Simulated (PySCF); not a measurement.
**Static response to an electric field**

Compound: Cu(IH)(CN), C₄H₄CuN₃ (singlet state).
Cartesian coordinates in Å at the PBE0-D3(BJ)/def2-SVP level; atoms count from 1:
```
atom  x, y, z in Å
Cu1    0.0138   -0.0083   -2.1035
C2     0.0115   -0.0098   -0.1948
N3    -1.0411   -0.1234    0.6454
C4    -0.6726   -0.0792    1.9714
C5     0.6781    0.0707    1.9763
N6     1.0571    0.1084    0.6529
H7    -1.9903   -0.2287    0.3110
H8    -1.3819   -0.1563    2.7901
H9     1.3823    0.1489    2.7992
H10    2.0085    0.2153    0.3250
C11    0.0175   -0.0083   -3.9783
N12    0.0325   -0.0121   -5.1437
```

Level: CAM-B3LYP/def2-SVPD (PySCF), static field, nuclei fixed, core orbitals frozen in the response. The polarisability tensor in these axes (au):

```
x    76.67   2.23  -0.23
y     2.23  56.82   0.11
z    -0.23   0.11 121.05
```

Task: Give the principal values, the mean and the anisotropy Δα = √{½[(α1 − α2)² + (α2 − α3)² + (α1 − α3)²]}.

Result: Principal values 56.58, 76.91 and 121.05 au; mean 84.85 au = 12.57 Å³ = 13.99 × 10⁻⁴⁰ C²·m²/J; Δα = 57.09 au (67 % of the mean).

Task: What is the dipole moment, and where does it point?

Result: (-0.05, 0.01, 13.56) D, 13.56 D in size, pointing from the negative to the positive side. Measured along this direction, the outermost atoms are N12 at the negative end and H8 and H9 at the positive end.

Task: In TDDFT the mean static polarisability is Σ f/ω² over all singlet excitations (ω in hartree). How much of it do the 15 lowest give? Their energies (eV) and oscillator strengths: 4.76, 0.0369; 5.25, 0.0000; 5.30, 0.1577; 5.32, 0.0094; 5.38, 0.0038; 5.55, 0.0602; 5.64, 0.0000; 5.94, 0.0965; 6.00, 0.0039; 6.07, 0.0323; 6.22, 0.1497; 6.23, 0.0041; 6.51, 0.0296; 6.51, 0.0037; 6.53, 0.0001.

Result: They add up to 13.44 au, 15.8 % of the 84.85 au; the largest single term is 4.15 au, from the state at 5.30 eV. Terms in order: 1.21, 0.00, 4.15, 0.25, 0.10, 1.45, 0.00, 2.03, 0.08, 0.65, 2.87, 0.08, 0.52, 0.06, 0.00 au. Higher excitations give the rest. The strengths listed sum to 0.588.

Task: In a dilute gas of rigid molecules at 250 K, how does the orientational term μ²/3kT compare with the electronic polarisability?

Result: In Gaussian units μ²/3kT = 1776.15 Å³ against 12.57 Å³, a ratio of 141.27; the Debye molar polarisation (4π/3)N_A(α + μ²/3kT) is 4512.1 cm³/mol, leaving out the vibrational part.

Task: Find the Langevin capture rate constant for H3O+ (19.018 u) meeting this molecule (156.970 u), k = 2.342 × 10⁻⁹ cm³/s × √(α in Å³ / reduced mass in u).

Result: The reduced mass is 16.96 u, so k = 2.02 × 10⁻⁹ cm³/s. The formula leaves out the permanent dipole, which adds to the capture rate.

Geometry: PBE0-D3(BJ)/def2-SVP; no solvent, vibrations or thermal averaging.

The TDDFT CAM-B3LYP/def2-SVPD run behind this (12 atoms in its input) took 10 min (wall time) on one thread of Intel Xeon at 2.5 GHz, with a peak memory of 1.2 GiB. The host was shared with other jobs.
